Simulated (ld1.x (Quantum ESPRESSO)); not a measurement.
# Logarithmic derivatives: Pa, RRKJ

```
Element                 : protactinium (Pa)
Generator               : ld1.x (Quantum ESPRESSO) 7.5
Type                    : norm-conserving RRKJ (Kleinman–Bylander form)
Functional              : BLYP
Relativity              : scalar-relativistic
Frozen core             : [Xe] 4f14 5d10
Valence charge          : 13
Reference configuration : 5f2 6s2 6p6 6d1 7s2 7p0
Partial waves           : 6s (bound): rc 2.50 bohr; 6p (bound): rc 2.65 bohr; 5f (bound): rc 1.15 bohr; 6d (bound): rc 2.75 bohr
Local potential         : the d channel
Core correction         : Bessel-smoothed model core inside 0.80 bohr
rho0                    : 0.001
```

Occupied shells without a wave of their own: 7s. They enter only through the test configuration that unscreens the potential, and ld1.x also counts them in the model core charge.

The phase is arctan(r·u′/u) with u = r·R(r), unwrapped; energies in Ry, scanned from -5 to 5 Ry. A pole is an energy at which the radial function vanishes at the test radius. The pseudo phase is shifted by a multiple of π to meet the all-electron one at the reference energy, and phase errors are pseudo minus all-electron; the curves can meet again beyond the range given. Levels narrower than the energy grid can be missing from the lists of poles.

```csv
channel,radius (bohr),reference energy (Ry),"poles, all-electron","poles, pseudo",unbroken range about the reference energy with phases within 0.05 rad,phase error 1 Ry above the reference energy (rad)
s,2.99,-3.34,"-3.26, 2.83","-3.26, 1.29",below -0.8,-0.002
p,2.99,-1.63,"-1.33, 4.67","-1.33, 3.91",below 0.6,-0.004
d,2.99,-0.16,1.03,1.01,below 2.7,-0.004
f,2.99,-0.16,"0.00, 4.19",0.01,below 1.1,+0.025
```

The potential misses its own reference levels by up to 0.5 eV. ld1.x takes every shell without a wave as core, so the model core holds the 7s electrons as well and exchange and correlation see them twice. This cancels in the reference configuration, but the file is broken for other ones, and its errors say nothing about a proper core correction.

Phases in the d channel:

```json
{"E (Ry)": "-5.00", "all-electron": "1.415", "pseudo": "1.414"}
{"E (Ry)": "-4.48", "all-electron": "1.405", "pseudo": "1.404"}
{"E (Ry)": "-3.96", "all-electron": "1.393", "pseudo": "1.392"}
{"E (Ry)": "-3.44", "all-electron": "1.377", "pseudo": "1.377"}
{"E (Ry)": "-2.92", "all-electron": "1.357", "pseudo": "1.357"}
{"E (Ry)": "-2.40", "all-electron": "1.329", "pseudo": "1.328"}
{"E (Ry)": "-1.88", "all-electron": "1.286", "pseudo": "1.285"}
{"E (Ry)": "-1.36", "all-electron": "1.208", "pseudo": "1.207"}
{"E (Ry)": "-0.84", "all-electron": "1.019", "pseudo": "1.018"}
{"E (Ry)": "-0.32", "all-electron": "0.135", "pseudo": "0.134"}
{"E (Ry)": "0.20", "all-electron": "-1.215", "pseudo": "-1.216"}
{"E (Ry)": "0.72", "all-electron": "-1.496", "pseudo": "-1.499"}
{"E (Ry)": "1.24", "all-electron": "-1.609", "pseudo": "-1.615"}
{"E (Ry)": "1.76", "all-electron": "-1.687", "pseudo": "-1.698"}
{"E (Ry)": "2.28", "all-electron": "-1.769", "pseudo": "-1.792"}
{"E (Ry)": "2.80", "all-electron": "-1.893", "pseudo": "-1.960"}
{"E (Ry)": "3.32", "all-electron": "-2.184", "pseudo": "-2.504"}
{"E (Ry)": "3.84", "all-electron": "-3.248", "pseudo": "-3.936"}
{"E (Ry)": "4.36", "all-electron": "-4.201", "pseudo": "-4.404"}
{"E (Ry)": "4.88", "all-electron": "-4.457", "pseudo": "-4.550"}
```

The run behind this took 19 s of wall time on one thread (processor not recorded).
